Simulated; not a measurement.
Reaction (redistribution): `C[S][Ga]([OH])[F]` + `CO[SiH2]Cl` → `[OH][GaH][F]` + `CO[SiH](Cl)SC`

Isolated molecules relaxed with PBE0-D4/def2-TZVP; ΔE leaves out vibrations. CCSD(T)/CBS adds triple-zeta CCSD(T) − MP2 to the extrapolated MP2 energy (def2 sets, frozen cores). DFT in def2-TZVPP. B3LYP here is the variant with VWN-RPA as its local correlation; programs differ in this. For Ga outer-core shells are correlated without core-valence functions, which leaves a few kJ/mol of doubt a bond. Scalar relativity is left out up to krypton. One conformer a species, not always the lowest.

| level | ΔE (kJ/mol) |
| --- | --- |
| PBE-D4 | 15.2 |
| ωB97M-V | 15.2 |
| PBE0 | 19.8 |
| B3LYP | 25.2 |
| HF/def2-TZVPP | 32.2 |
| HF/def2-QZVPP | 30.7 |
| MP2/def2-QZVPP | 17.9 |
| MP2/CBS(def2) | 17.6 |

(1) What does CCSD(T)/CBS give? (Estimate.)

Largest T1 diagnostic among the species: 0.015.

Answers

(1) The program gave: +20.4 kJ/mol. The listed levels differ from it by -5.2, -5.2, -0.6, 4.8, 11.8, 10.3, -2.5, -2.8 kJ/mol.

The D4 term adds −6.0 kJ/mol with B3LYP and −3.4 kJ/mol with PBE0; it sums over pairs of atoms, weighted by their polarisabilities, and B3LYP, whose exchange is more repulsive, gets the larger term. In def2-TZVPP, CCSD(T) changes the Hartree–Fock value by −9.8 kJ/mol (the triples alone add −1.5 kJ/mol) and MP2 changes it by −12.6 kJ/mol.

CCSD(T)/CBS has its own doubt, a few kJ/mol and more with outer-core shells, so smaller differences from it don't rank the levels.

Wall-clock times of runs on species here (5 to 13 atoms): PBE-D4/def2-TZVPP single point (4 runs), 1.4 to 2.8 s each on 2 to 4 threads, plus one NVIDIA H100 GPU for one of the runs; PBE0-D4/def2-TZVP vibrational analysis (3 runs), 46 s to 2 min each on 2 to 4 threads. They ran on AMD EPYC 7R13 or Intel Xeon 6975P-C (where recorded). Some hosts and some GPUs were shared, and the program was a development build.
